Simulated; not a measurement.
All-electron atom: Os4+ in [Kr] 4d10 4f14 5s2 5p5 5d4 6d1 (not the ground configuration). Method: Dirac Kohn-Sham, RPBE, spin-unpolarised, spherical densities, finite nucleus; open shells fill j = l - 1/2 first; Fermi nuclear charge, rms radius 5.4126 fm; computed with a radial shooting solver on a logarithmic mesh with Libxc functionals.

Unscreened Slater integrals over Kohn-Sham orbitals (hartree). Large and small components are both included. Empty in this configuration: 5d5/2.

F0(6d3/2,6d3/2): 0.25296
F2(6d3/2,6d3/2): 0.13830
F0(6d3/2,5d3/2): 0.31687
F2(6d3/2,5d3/2): 0.086685
G0(6d3/2,5d3/2): 0.020167
G2(6d3/2,5d3/2): 0.026903
F0(6d3/2,5p3/2): 0.32589
F2(6d3/2,5p3/2): 0.073365
G1(6d3/2,5p3/2): 0.037017
G3(6d3/2,5p3/2): 0.027388
F0(6d3/2,4f7/2): 0.34376
F2(6d3/2,4f7/2): 0.037546
G3(6d3/2,4f7/2): 0.010743
G5(6d3/2,4f7/2): 0.0087934
F0(6d3/2,5d5/2): 0.31586
F2(6d3/2,5d5/2): 0.088233
G2(6d3/2,5d5/2): 0.026854
G4(6d3/2,5d5/2): 0.022794
F0(5d3/2,5d3/2): 0.61886
F2(5d3/2,5d3/2): 0.32898
F0(5d3/2,5p3/2): 0.68207
F2(5d3/2,5p3/2): 0.35204
G1(5d3/2,5p3/2): 0.43469
G3(5d3/2,5p3/2): 0.27132
F0(5d3/2,4f7/2): 0.78533
F2(5d3/2,4f7/2): 0.20053
G3(5d3/2,4f7/2): 0.067110
G5(5d3/2,4f7/2): 0.053202
F0(5d3/2,5d5/2): 0.61166
F2(5d3/2,5d5/2): 0.32508
G2(5d3/2,5d5/2): 0.32473
G4(5d3/2,5d5/2): 0.21796
F0(5p3/2,5p3/2): 0.77480
F2(5p3/2,5p3/2): 0.42031
F0(5p3/2,4f7/2): 0.94940
F2(5p3/2,4f7/2): 0.29871
G2(5p3/2,4f7/2): 0.11974
G4(5p3/2,4f7/2): 0.099864
F0(5p3/2,5d5/2): 0.67188
F2(5p3/2,5d5/2): 0.34350
G1(5p3/2,5d5/2): 0.41871
G3(5p3/2,5d5/2): 0.26141
F0(4f7/2,4f7/2): 1.6480
F2(4f7/2,4f7/2): 0.80780
F4(4f7/2,4f7/2): 0.51199
F6(4f7/2,4f7/2): 0.36985
F0(4f7/2,5d5/2): 0.76925
F2(4f7/2,5d5/2): 0.19179
F4(4f7/2,5d5/2): 0.091801
G1(4f7/2,5d5/2): 0.068004
G3(4f7/2,5d5/2): 0.062970
G5(4f7/2,5d5/2): 0.050092
F0(5d5/2,5d5/2): 0.60476
F2(5d5/2,5d5/2): 0.32168
F4(5d5/2,5d5/2): 0.21590

Time and hardware: the run behind this took 0.22 s of wall time on one thread (processor not recorded).
